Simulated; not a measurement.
Neutral rhenium, configuration [Xe] 4f14 5d5 6s1.5 5f0.5 (fractional occupations, a model configuration). Calculated with a radial shooting solver on a logarithmic mesh with Libxc functionals: Dirac Kohn-Sham, LDA (Slater exchange, Perdew-Wang correlation), spin-unpolarised, spherical densities, point nucleus; open shells are shared between the two j in proportion to 2j + 1.

X-ray form factor f0, the Fourier transform of the density (f0(0) = 75):

sin(theta)/lambda (1/angstrom),f0 (electrons)
0.05,73.442
0.1,70.683
0.15,67.106
0.2,63.351
0.25,59.694
0.3,56.216
0.4,49.863
0.5,44.347
0.6,39.610
0.8,31.963
1,26.163
1.25,21.043
1.5,17.775
2,14.050

The run behind this took 0.35 s on one thread (processor not recorded).
